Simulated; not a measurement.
`S=COC=S` + `[NH2][InH2]` → `S=C[NH][InH2]` + `OC=S`  (substitution at a C–O bond)

Program: an electronic-structure code. Geometries: PBE0-D4/def2-TZVP. ΔE: electronic, gas phase. CCSD(T)/CBS adds triple-zeta CCSD(T) − MP2 to the extrapolated MP2 energy (def2 sets, frozen cores). This one scheme is used for every species. DFT in def2-TZVPP. def2 core potentials past Kr. For In outer-core shells are correlated without core-valence functions, which leaves a few kJ/mol of doubt a bond. Each species was taken in one conformer, which may not be the lowest.

```csv
level,ΔE (kcal/mol),difference from CCSD(T)/CBS
revPBE-D4,-20.5,-1.3
ωB97X-V,-19.4,-0.2
PBE-QIDH,-20.6,-1.4
LC-ωPBE,-19.4,-0.2
RPA@PBE/def2-TZVPP,-18.0,1.2
HF/def2-SVP,-24.8,-5.6
CCSD/def2-SVP,-19.8,-0.6
MP2/def2-TZVPP,-18.6,0.6
CCSD/def2-TZVPP,-18.9,0.3
CCSD/CBS(def2),-19.7,-0.5
CCSD(T)/CBS,-19.2,0
```

Largest T1 diagnostic among the species: 0.018.

Leaving LDA and LC-ωPBE aside and taking each functional with its dispersion term where it has one, the values, not all of them listed here, spread over 2.2 kcal/mol, from r2SCAN0-D4 to CAM-B3LYP-D4. From r2SCAN to r2SCAN0 (25 % exact exchange), in def2-TZVPP and without D4, ΔE moves by −0.7 kcal/mol.

CCSD(T)/CBS has its own doubt, a few kJ/mol and more with outer-core shells, so smaller differences from it don't rank the levels.

Wall times of runs on species here (5 to 8 atoms): revPBE-D4/def2-TZVPP single point (4 runs), 1 to 2.5 s each; PBE0-D4/def2-TZVP vibrational analysis (4 runs), 22 s to 2.4 min each. They ran on 2 to 4 threads of AMD EPYC 7B13 or Intel Xeon Platinum 8259CL (where recorded). Some hosts were shared with other jobs. The program was a development build.
